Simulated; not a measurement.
C3H10B2, SMILES `CBCBC`. Charge 0, multiplicity 1.

Cartesian coordinates in Å:
```
C -1.575 -1.753 0.067
B -0.421 -0.983 0.776
C 0.879 -0.529 0.039
B 0.521 0.815 -0.672
C 0.938 2.213 -0.127
H -1.660 -2.746 0.530
H -2.543 -1.276 0.261
H -1.453 -1.889 -1.009
H -0.550 -0.711 1.940
H 1.714 -0.401 0.732
H 1.096 -1.270 -0.740
H -0.118 0.766 -1.690
H 1.373 2.211 0.874
H 1.690 2.624 -0.817
H 0.110 2.928 -0.164
```

Problem. List the harmonic frequencies (cm⁻¹, unscaled) at PBE0-D4/def2-TZVP. (An estimate is asked.)

Solution. Computed: 26, 44, 59, 91, 212, 318, 386, 602, 628, 741, 781, 782, 816, 858, 968, 1012, 1033, 1052, 1057, 1114, 1205, 1238, 1317, 1323, 1431, 1439, 1443, 1454, 1456, 2565, 2568, 3019, 3022, 3032, 3080, 3082, 3117, 3127, 3129.

Problem. Is this a minimum?

Solution. Yes, all 39 modes are real.

Problem. Give the ideal-gas thermochemistry at 298.15 K and 1 bar (rigid rotor, harmonic oscillator; point group C1, symmetry number 1).

Solution. Zero-point energy 326.8 kJ/mol; H(298) − E = 351.2 kJ/mol; entropy 380.9 J/(mol·K), of which translation 161.4, rotation 109.5, vibration 109.9; G(298) − E = 237.7 kJ/mol. Modes under 100 cm⁻¹ are hindered rotations or soft bends, so the harmonic entropy is rough.

Wall-clock times of runs on this molecule (15 atoms): PBE0-D4/def2-TZVP relaxation, 50 s; PBE0-D4/def2-TZVP vibrational analysis, 2 min. They ran on 4 threads of Intel Xeon 6975P-C. The hosts were shared, and the program was a development build.
